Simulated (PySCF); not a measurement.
CH8Ge2O2

CH8Ge2O2 is a small molecule, neutral, singlet. The structure, one conformer, was relaxed in the gas phase by PBE0-D3(BJ)/def2-SVP. No frequency run checks that it is a minimum.

SMILES: O[C](O)([GeH3])[GeH3]

```tsv
atom	x (Å)	y (Å)	z (Å)
C1	0.226	-0.382	-0.139
Ge2	-1.740	-0.315	0.150
Ge3	1.135	1.343	0.246
O4	0.686	-1.401	0.713
O5	0.528	-0.656	-1.483
H6	-2.093	-0.177	1.639
H7	-2.327	0.868	-0.641
H8	-2.312	-1.633	-0.412
H9	2.650	1.083	0.118
H10	0.816	1.775	1.688
H11	0.702	2.441	-0.738
H12	1.642	-1.481	0.593
H13	0.095	-1.487	-1.726
```

Shieldings: GIAO PBE0/pcSseg-1. Shifts are against computed references at the same level: C TMS (σ 184.4 ppm), H TMS (σ 31.27 ppm). Core levels by delta-SCF with SCAN, pcX-2 on the ionised atom and pcseg-1 elsewhere, spin-free X2C; from the vacuum level, for chosen atoms.

(1) Give the NMR and core-level values of the distinct atoms.

(2) By CAM-B3LYP/def2-SVPD (TDDFT singlets, Tamm-Dancoff triplets, ionisation by delta-SCF), where does absorption start, and what does vertical ionisation take?

Results:

(1) 
```json
{"atoms": "C1", "bonded to": "2 Ge + 2 O", "σ (ppm)": "85.4", "δ (ppm)": "99.1", "core level (eV)": "1s 292.72"}
{"atoms": "Ge2", "bonded to": "1 C + 3 H", "σ (ppm)": "1543.4", "δ (ppm)": "-", "core level (eV)": "-"}
{"atoms": "Ge3", "bonded to": "1 C + 3 H", "σ (ppm)": "1545.4", "δ (ppm)": "-", "core level (eV)": "-"}
{"atoms": "O4 O5", "bonded to": "1 C + 1 H", "σ (ppm)": "216.7", "δ (ppm)": "-", "core level (eV)": "1s 538.89"}
{"atoms": "H6 H7 H8", "bonded to": "1 Ge", "σ (ppm)": "27.25", "δ (ppm)": "4.02", "core level (eV)": "-"}
{"atoms": "H9 H10 H11", "bonded to": "1 Ge", "σ (ppm)": "27.25", "δ (ppm)": "4.02", "core level (eV)": "-"}
{"atoms": "H12", "bonded to": "1 O", "σ (ppm)": "29.90", "δ (ppm)": "1.37", "core level (eV)": "-"}
{"atoms": "H13", "bonded to": "1 O", "σ (ppm)": "29.84", "δ (ppm)": "1.43", "core level (eV)": "-"}
```

Values are those of this one static structure, with the three H of a rotating XH3 group averaged; atoms that internal rotation interchanges would show their mean in an NMR spectrum.

(2) The lowest singlet lies at 6.26 eV (f 0.003), the strongest of the first 6 at 7.14 eV (f 0.271), the lowest triplet at 5.99 eV; vertical ionisation takes 9.29 eV.

Shieldings and excitations lack spin-orbit coupling, which matters at and next to atoms heavier than Zn.

The 3 runs behind this took 2.1 min in all, one thread each of Arm Neoverse V2 on a shared host, launched as `OMP_NUM_THREADS=1 python cluster_run.py task.json out`.
